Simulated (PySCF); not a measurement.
First SCF of a structure search on singlet AcS₂⁻, at a hand-made linear geometry. PySCF input:

```python
from pyscf import gto, scf, dft
mol = gto.M(atom='''
Ac     0.000000     0.000000     0.000000
S      0.000000     0.000000     2.470000
S      0.000000     0.000000    -2.470000''',
    basis={'Ac': 'Stuttgart RSC 1997', 'S': 'def2-SVP'},
    ecp={'Ac': 'Stuttgart RSC 1997'},
    charge=-1, spin=0)
mf = dft.RKS(mol, xc='PBE0')
mf.grids.atom_grid = (50, 194)
mf.grids.prune = None
aux = {'Ac': 'AutoAux', 'S': 'def2-universal-JKFIT'}  # AutoAux: made from the orbital basis by basis_set_exchange (get_aux=1)
mf = mf.density_fit(auxbasis=aux)
mf.conv_tol = 1e-08
mf.diis_space = 10
mf.max_cycle = 60
mf.verbose = 4
# dm0: spherical densities of the free atoms in this basis, scaled to the electron count
mf.diis, mf.max_cycle = scf.ADIIS(), 15
mf.kernel(dm0)
mf.diis, mf.max_cycle = True, 60
mf.kernel(mf.make_rdm1())
```

Excerpt of the output (cycles and frontier levels):

```
init E= -1181.00665818493
  HOMO = 0.0200360668847011  LUMO = 0.0270232147955206  gap/eV = 0.19013
cycle= 1 E= -1171.42686863073  delta_E= 9.58  |g|= 0.809  |ddm|= 3.86
  HOMO = -0.0123969034670972  LUMO = -0.00804191229101014  gap/eV = 0.11851
cycle= 2 E= -1170.59038567553  delta_E= 0.836  |g|= 1.66  |ddm|= 8.12
  HOMO = -0.0180762662096822  LUMO = 0.0192102366910315  gap/eV = 1.01462
cycle= 3 E= -1171.52750114789  delta_E= -0.937  |g|= 0.47  |ddm|= 4.34
  HOMO = 0.0116449217292068  LUMO = 0.0267397803990355  gap/eV = 0.41075
cycle= 4 E= -1171.55834007841  delta_E= -0.0308  |g|= 0.242  |ddm|= 3.36
  HOMO = -0.00569936962606513  LUMO = 0.0266928133467078  gap/eV = 0.88144
cycle= 5 E= -1171.57165290093  delta_E= -0.0133  |g|= 0.0932  |ddm|= 0.965
  HOMO = -0.00743744991650283  LUMO = 0.0267216307345399  gap/eV = 0.92952
cycle= 6 E= -1171.57263701217  delta_E= -0.000984  |g|= 0.0758  |ddm|= 0.308
  HOMO = -0.00307912715619314  LUMO = 0.0267165971208377  gap/eV = 0.81078
... 10 lines left out ...
cycle= 12 E= -1171.57465411038  delta_E= 4.89e-08  |g|= 0.000739  |ddm|= 0.00451
  HOMO = -0.00508224698003759  LUMO = 0.026715534200979  gap/eV = 0.86526
cycle= 13 E= -1171.57465427638  delta_E= -1.66e-07  |g|= 0.000106  |ddm|= 0.00226
  HOMO = -0.00504411415551034  LUMO = 0.0267155661443778  gap/eV = 0.86422
cycle= 14 E= -1171.57465427365  delta_E= 2.73e-09  |g|= 0.000139  |ddm|= 0.000485
  HOMO = -0.00506273725121817  LUMO = 0.0267155561645375  gap/eV = 0.86473
cycle= 15 E= -1171.57465428003  delta_E= -6.38e-09  |g|= 2.41e-05  |ddm|= 0.000237
  HOMO = -0.00506453649583018  LUMO = 0.0267155457106226  gap/eV = 0.86478
Extra cycle  E= -1171.57465427974  delta_E= 2.85e-10  |g|= 3.82e-05  |ddm|= 0.000153
converged SCF energy = -1171.57465427974
init E= -1171.57465427974
  HOMO = -0.00506411692449266  LUMO = 0.0267155592218073  gap/eV = 0.86477
cycle= 1 E= -1171.57465427891  delta_E= 8.3e-10  |g|= 6.33e-05  |ddm|= 0.000226
  HOMO = -0.00506210994464119  LUMO = 0.0267155400856824  gap/eV = 0.86471
Extra cycle  E= -1171.5746542765  delta_E= 2.42e-09  |g|= 0.000107  |ddm|= 0.00035
converged SCF energy = -1171.5746542765
```

No lower solution of this spin was found from smeared starts or by a stability analysis within the restricted form, which does not test spin polarisation.

Stability towards spin polarisation was not tested. The basis has no diffuse functions, which an anion would want. With an element this heavy the missing spin–orbit coupling can shift these numbers.

The search for the lowest solution, 3 starts and the stability check together, took 29 s on 2 threads of a shared Intel Xeon 6975P-C (Granite Rapids) host, with 123 basis functions; the process peaked at 0.62 GiB. Launch command: `OMP_NUM_THREADS=2 python axn.py task.json out`.
